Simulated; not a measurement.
The antimony ion Sb50+, 1 electrons, occupied as 2p1 (not the ground configuration). Calculated with a radial shooting solver on a logarithmic mesh with Libxc functionals: Dirac Kohn-Sham, PBE, spin-unpolarised, spherical densities, finite nucleus; open shells fill j = l - 1/2 first; Fermi nuclear charge, rms radius 4.6802 fm.

Normalised radial functions P(r) = r R(r) (large component), r in bohr:

```
   r/bohr * 2p1/2, o 2p3/2 (the largest magnitude, 3.19, reaches the edge; | marks zero, & curves that meet)
  0.00108 &
 0.001298 &
  0.00156 &
 0.001875 o*
 0.002272 o*
 0.002731 |&
 0.003283 |&
 0.003946 |o*
 0.004781 |o*
 0.005747 | o*
 0.006908 |  o*
 0.008303 |   o*
 0.009981 |    o *
  0.01209 |      o  *
  0.01454 |         o *
  0.01747 |            o  *
    0.021 |                 o  *
  0.02545 |                      o  *
  0.03059 |                            o  *
  0.03677 |                                  o   *
   0.0442 |                                         o  *
  0.05355 |                                               o  *
  0.06437 |                                                    o*
  0.07737 |                                                     o*
    0.093 |                                                   &
   0.1127 |                                            *o
   0.1355 |                                   *o
   0.1628 |                        * o
   0.1957 |              * o
   0.2371 |      *o
    0.285 |  *o
   0.3426 |&
```

2p1/2: eigenvalue -9128.9 eV, 0 radial nodes, <r> = 0.0921 bohr, 90 % of the charge inside 0.149 bohr. 2p3/2 (empty): eigenvalue -8795.1 eV, 0 radial nodes, <r> = 0.0969 bohr, 90 % of the charge inside 0.155 bohr.

Time and hardware: the run behind this took 0.04 s of wall time on one thread of Arm Neoverse N1. The host was shared with other jobs.
